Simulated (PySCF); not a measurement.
Cost against size for one kind of job: PBE0-D3(BJ)/def2-SVP geometry optimisation, gas phase (PySCF 2.14.0); work: geometry optimisation from a GFN2-xTB start. Hardware: one thread, Arm Neoverse V1, no GPU, on a shared host. Other jobs ran on the host; a repeat could differ by tens of per cent or more.

```csv
species (SMILES),atoms,electrons,basis functions,SCF cycles,gradient evaluations,wall time
BSC,8,32,71,24,4,5.7 s
C#[C][Cd][CH3],8,70,93,35,5,17 s
[H]/N=C\[SiH2]C=O,10,46,99,37,5,?
O[SiH]1[SiH2][SiH2][SiH2]1,13,72,126,31,5,23 s
B[AsH]CC=C,13,64,128,73,11,?
C[C@H]1[CH+]C=CC1,15,44,129,31,5,43 s
OC(C(F)(F)F)C(F)(F)F,12,82,150,63,9,98 s
C=C1CCC[C@H](C(=O)O)C1,22,76,200,75,11,4.2 min
```

Question: Estimate the withheld figures.

Answer: `[H]/N=C\[SiH2]C=O`: 16 s; `B[AsH]CC=C`: 51 s.

Question: With all rows, how does the wall time grow with the number of basis functions N?

Answer: A straight line through log(time) against log(N) has slope 3.6 between N = 71 and 200, and the rows scatter about it by a factor of about 1.3 (standard error of the fit). This is a fit to these rows, whose iteration counts differ, not the method's formal scaling.

Question: Which species took longest, and how many times the shortest run?

Answer: `C=C1CCC[C@H](C(=O)O)C1`, at 4.2 min: about 44 times the shortest (5.7 s).
